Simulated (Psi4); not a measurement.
C$_{2}$H$_{10}$Al$_{2}$, singlet, at a GFN2-xTB geometry (such geometries of metal compounds can be far from the true shape); B97M-V/def2-SV(P) (Psi4).

Psi4 was given this input:
```
memory 2 GB

molecule mol {
0 1
Al    1.287365   -0.016426    0.228255
Al   -1.290837    0.015254    0.207815
C     0.022968    1.656875   -0.329130
H     0.895398    2.297034   -0.105114
H    -0.836912    2.318320   -0.118848
H     0.030359    1.546257   -1.432818
H     1.697506   -0.025620    1.723132
H     2.408771   -0.027181   -0.848588
C    -0.017654   -1.655080   -0.338355
H    -0.893513   -2.296398   -0.131703
H     0.838797   -2.317684   -0.117969
H    -0.007477   -1.538532   -1.441411
H    -1.724726    0.016430    1.696000
H    -2.394957    0.031845   -0.886672
}

set {
  basis def2-sv(p)
  reference rks
}

energy('b97m-v')
print_variables()
```

Output, abridged:

```
   => Loading Basis Set <=

    Name: DEF2-SV(P)
    Role: ORBITAL
    Keyword: BASIS

         ---------------------------------------------------------
                                   SCF
               by Justin Turney, Rob Parrish, Andy Simmonett
                          and Daniel G. A. Smith
                              RKS Reference
         ---------------------------------------------------------

  ==> Geometry <==

    Molecular point group: c1
    Full point group: C1

    Geometry (in Angstrom), charge = 0, multiplicity = 1:

       Center              X                  Y                   Z               Mass
    ------------   -----------------  -----------------  -----------------  -----------------
         AL           1.287553119056    -0.016362661820     0.204641002059    26.981538530000
         AL          -1.290648880944     0.015317338180     0.184201002059    26.981538530000
         C            0.023156119056     1.656938338180    -0.352743997941    12.000000000000
         H            0.895586119056     2.297097338180    -0.128727997941     1.007825032230
         H           -0.836723880944     2.318383338180    -0.142461997941     1.007825032230
         H            0.030547119056     1.546320338180    -1.456431997941     1.007825032230
         H            1.697694119056    -0.025556661820     1.699518002059     1.007825032230
         H            2.408959119056    -0.027117661820    -0.872201997941     1.007825032230
         C           -0.017465880944    -1.655016661820    -0.361968997941    12.000000000000
         H           -0.893324880944    -2.296334661820    -0.155316997941     1.007825032230
         H            0.838985119056    -2.317620661820    -0.141582997941     1.007825032230
         H           -0.007288880944    -1.538468661820    -1.465024997941     1.007825032230
         H           -1.724537880944     0.016493338180     1.672386002059     1.007825032230
         H           -2.394768880944     0.031908338180    -0.910285997941     1.007825032230

  Running in c1 symmetry.

  Rotational constants: A =      0.15479  B =      0.13266  C =      0.08331 [cm^-1]
  Rotational constants: A =   4640.56087  B =   3977.13686  C =   2497.68552 [MHz]
  Nuclear repulsion =  210.896527469464303

  Charge       = 0
  Multiplicity = 1
  Electrons    = 48
  Nalpha       = 24
  Nbeta        = 24

  ==> Algorithm <==

  SCF Algorithm Type is DF.
  DIIS enabled.
  MOM disabled.
[...]
   @DF-RKS iter   3:  -566.71589091834676   -6.37911e-01   7.05309e-04 DIIS/ADIIS
   @DF-RKS iter   4:  -566.71898087875843   -3.08996e-03   2.09158e-04 DIIS/ADIIS
   @DF-RKS iter   5:  -566.71926194155594   -2.81063e-04   4.52389e-05 DIIS
   @DF-RKS iter   6:  -566.71927187722576   -9.93567e-06   8.47035e-06 DIIS
   @DF-RKS iter   7:  -566.71927227584399   -3.98618e-07   1.40610e-06 DIIS
   @DF-RKS iter   8:  -566.71927228439722   -8.55323e-09   2.67039e-07 DIIS
  Energy and wave function converged.

  ==> Post-Iterations <==

   Electrons on quadrature grid:
      Ntotal   =   47.9999797910 ; deviation = -2.021e-05

    Orbital Energies [Eh]
    ---------------------

    Doubly Occupied:

[...]
    Virtual:

[...]
    Final Occupation by Irrep:
              A
    DOCC [    24 ]
    NA   [    24 ]
    NB   [    24 ]

  @DF-RKS Final Energy:  -566.71927228439722

   => Energetics <=

    Nuclear Repulsion Energy =            210.8965274694643028
    One-Electron Energy =               -1201.0183293230761592
    Two-Electron Energy =                 475.1705477569403797
    DFT Exchange-Correlation Energy =     -51.9603235830777308
    Empirical Dispersion Energy =           0.0000000000000000
    VV10 Nonlocal Energy =                  0.1923053953519320
    Total Energy =                       -566.7192722843972206

Computation Completed

Properties will be evaluated at   0.000000,   0.000000,   0.000000 [a0]

Properties computed using the SCF density matrix

 Multipole Moments:

 ------------------------------------------------------------------------------------
     Multipole            Electronic (a.u.)      Nuclear  (a.u.)        Total (a.u.)
 ------------------------------------------------------------------------------------

 L = 1.  Multiply by 2.5417464519 to convert [e a0] to [Debye]
 Dipole X            :         -0.0127553            0.0170523            0.0042971
 Dipole Y            :         -0.0043048            0.0057547            0.0014498
 Dipole Z            :          1.6020599           -2.1419345           -0.5398746
 Magnitude           :                                                    0.5398936

 ------------------------------------------------------------------------------------

  Variable Map:
  ----------------------------------------------------------------------------
[...]
  Array Variable Map:
  ----------------------------------------------------------------------------
[...]
[...]
```
